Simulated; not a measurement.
Reactions of `[F][AlH][F]`.

Gas-phase electronic energies from the program, PBE0-D4/def2-TZVP geometries. CBS: MP2 limit from def2 TZ/QZ plus the TZ coupled-cluster correction, frozen cores. Small cases extrapolate CCSD(T) itself. DFT in def2-TZVPP. No spin–orbit coupling; open shells (•) take unrestricted orbitals. Spin–orbit coupling would lower the free atoms: a little for Al, F. For Br outer-core shells are correlated without core-valence functions, so the limit isn't a true one: a few kJ/mol of doubt a bond, and 10 to 20 or more in all where bonds break to atoms. Scalar relativity is left out up to krypton. Each species was taken in one conformer, which may not be the lowest.

```
                                             reaction  PBE0-D4 (kJ/mol)  B2PLYP (kJ/mol)
                     `[F][AlH][F]` → `[F][AlH]`• + F•               642              662
`[F][AlH][F]` + `[SiH3]S` → `[F][AlH][S][SiH3]` + H–F                56               75
         `[F][AlH][F]` + CH₃SH → `C[S][AlH][F]` + H–F                69               87
         `[F][AlH][F]` + CH₃OH → `C[O][AlH][F]` + H–F                46               49
               `[F][AlH][F]` + H₂ → `[F][AlH2]` + H–F               161              173
 `[F][AlH][F]` + `CC(C)N` → `CC(C)[NH][AlH][F]` + H–F                87               97
              `[F][AlH][F]` + H• → `[F][Al][F]`• + H₂               -84              -86
     `[F][AlH][F]` + `FBr` → `[F][Al]([F])[Br]` + H–F              -388             -382
                   `[F][AlH][F]` → `[F][Al][F]`• + H•               353              367
                      `[F][AlH][F]` → Al• + 2 F• + H•              1451             1483
```

Give the CCSD(T)/CBS values in the same order. (Best estimate.)

The program gave: 680, 64, 78, 47, 172, 91, -83, -400, 375, 1514 kJ/mol.

Largest T1 diagnostic: 0.018, for Al•.

Extrapolated directly: `[F][AlH][F]` → `[F][AlH]`• + F•; `[F][AlH][F]` + CH₃SH → `C[S][AlH][F]` + H–F; `[F][AlH][F]` + H₂ → `[F][AlH2]` + H–F; `[F][AlH][F]` + H• → `[F][Al][F]`• + H₂; `[F][AlH][F]` → `[F][Al][F]`• + H•; `[F][AlH][F]` → Al• + 2 F• + H•.

Wall times of runs on species here (2 to 15 atoms): PBE0-D4/def2-TZVPP single point (16 runs), 0.05 to 22 s each on 2 to 4 threads, plus one NVIDIA H100 GPU for one of the runs; PBE0-D4/def2-TZVP vibrational analysis (15 runs), 0.15 s to 2.5 min each on 2 to 4 threads. They ran on various AMD EPYC, Arm Neoverse and Intel Xeon processors (where recorded). Some hosts and some GPUs were shared, so the times are rough. The program was a development build.
